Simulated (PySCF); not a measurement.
The same groups moved round the core (benzothiophene ethynyl+boryl). Isolated molecules, 0 K electronic values unless said otherwise. One relaxed conformer stands for each flexible species; it need not be the lowest. Strings in code marks are SMILES.

These are PBE0-D3(BJ)/def2-TZVP // PBE0-D3(BJ)/def2-SVP run with PySCF values and carry that method's errors. Excitations are Tamm–Dancoff values on a coarser integration grid. The basis has no diffuse functions, so Rydberg states are missing or too high.

A: `s1c(B)cc2c1ccc(c2)C#C`
B: `Bc1cc2ccc(C#C)cc2s1`
C: `c1c(c(c2ccsc2c1)B)C#C`
D: `Bc1c(C#C)sc2ccccc12`
E: `c1(cc(c2sccc2c1)C#C)B`
F: `Bc1cc(C#C)c2ccsc2c1`

Which member has the highest S1–T1 gap (TDA)?

D (1.33 eV); next is B (1.22 eV).
